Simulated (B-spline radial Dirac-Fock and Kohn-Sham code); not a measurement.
Auger decay of the 3p1/2 hole in Db⁴⁺

System: dubnium as Db⁴⁺, configuration 1s2 2s2 2p6 3s2 3p6 3d10 4s2 4p6 4d10 4f14 5s2 5p6 5d10 5f14 6s2 6p6 6d1 (predicted ground configuration).

Level of theory: a relativistic independent-particle model: LDA orbitals of the hole state, radiative multipoles to third order, Auger rates from the Coulomb interaction with a continuum orbital, Dirac-Fock energies; a radial B-spline solver. Kinetic energies are configuration averages from the vacuum level; the two-hole energies are estimated from single-hole states.

```
transition  kinetic energy (eV)  width (meV)  share (%)
   M2-M4N1                40.71          829        4.9
   M2-M4N2                261.4          872        5.1
   M2-M3N4                399.4          220        1.3
   M2-M3N5                487.9          338        2.0
   M2-M5N2                587.7          981        5.8
   M2-M4N3                770.2          345        2.0
   M2-M3N6                937.2          444        2.6
   M2-M3N7                963.3          328        1.9
   M2-M4N4               1113.3          275        1.6
   M2-M4N5               1199.2          628        3.7
   M2-M4N6               1652.8         2620       15.4
   M2-M4N7               1675.0         4180       24.5
   M2-M4O1               1852.9          222        1.3
   M2-M4O2               1948.9          191        1.1
   M2-M5N6               1976.8          180        1.1
   M2-M4O5               2247.2          140        0.8
   M2-M5O2               2275.7          158        0.9
   M2-M4O6               2412.6          289        1.7
   M2-M4O7               2415.8          477        2.8
   M2-N2N3               4126.4          168        1.0
   M2-N2N4               4474.4          174        1.0
   M2-N2N5               4554.6          264        1.5
   M2-N2N7               5029.2          171        1.0
   M2-N6N7               6413.9          176        1.0
```

Coster-Kronig rates are the weakest part of this model and often come out 1.5 to 2.5 times too large. The listed channels hold 86 % of the non-radiative rate. Summed by principal shells, of 17.0 eV in all: MMN 74.7 %, MMO 12.2 %, MNN 8.5 %, MNO 3.0 %, MMP 0.9 %, MNP 0.3 %.

Values without a named source are computed, but for edge energies of neutral atoms, which are taken from tables.
